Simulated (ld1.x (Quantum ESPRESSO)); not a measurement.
Pseudopotential generation for arsenic: TM, LDA (PZ), fully relativistic.

ld1.x (Quantum ESPRESSO) 7.5 was run on this input:

```
&input
   title='As', zed=33., rel=2, dft='PZ', iswitch=3,
   config='[Ar] 3d10 4s2 4p2', rel_dist='average',
   nld=5, rlderiv=2.20, eminld=-6.0, emaxld=5.0, deld=0.02
 /
 &inputp
   pseudotype=2, tm=.true., lloc=-1, rcloc=1.60,
   nlcc=.true., rcore=0.25,
   file_pseudopw='As.UPF', file_wfcaegen='ae.wfc', file_wfcncgen='nc.wfc', file_beta='beta', file_chi='chi'
 /
3
4S  1  0   2.00   0.00  1.35  1.35  0.0
4P  2  1   2.00   0.00  2.00  2.00  0.0
3D  3  2  10.00   0.00  0.55  0.55  0.0
 &test
   configts(1)='3d10 4s2 4p2'
 /
```

Command:

```bash
ld1.x < As.in > As.out
```

The program printed (shortened: banner, matrices, multipoles, cross overlaps and the repeated all-electron block are left out):

```
[... start of the log left out ...]
       r < 0.25 : rho core = a sin(br)/r    a= 142.31  b=   9.95

      Integrated core pseudo-charge :  12.80

     Fully relativistic calculation: |psi|^2

     Wfc 4S LC norm =  0.99991251 SC norm =  0.00008439 missing  0.00000311

     Wfc 4P LC norm =  0.99994070 SC norm =  0.00005889 missing  0.00000041

     Wfc 4P LC norm =  0.99994246 SC norm =  0.00005101 missing  0.00000653

     Wfc 3D LC norm =  0.99954373 SC norm =  0.00045626 missing  0.00000001

     Wfc 3D LC norm =  0.99954838 SC norm =  0.00045153 missing  0.00000009

      Wfc   4S  rcut= 1.355  Using Troullier-Martins method

      Wfc   4P  rcut= 2.021  Using Troullier-Martins method

      Wfc   4P  rcut= 2.021  Using Troullier-Martins method

      Wfc   3D  rcut= 0.551  Using Troullier-Martins method

      Wfc   3D  rcut= 0.551  Using Troullier-Martins method

     ------------------- End of pseudopotential generation -------------------

     Computing logarithmic derivative in   2.19189

 %%%%%%%%%%%%%%%%%%%%%%%%%%%%%%%%%%%%%%%%%%%%%%%%%%%%%%%%%%%%%%%%%%%%%%%%%%%%%%
     Error in routine run_pseudo (1):
     Errors in PS-KS equation
 %%%%%%%%%%%%%%%%%%%%%%%%%%%%%%%%%%%%%%%%%%%%%%%%%%%%%%%%%%%%%%%%%%%%%%%%%%%%%%

     stopping ...
```

The run stopped because the pseudo-atom solver did not find the valence states with the expected number of nodes, which is the usual sign of a ghost state.

The run took about 0.5 s on one core of a shared server CPU.
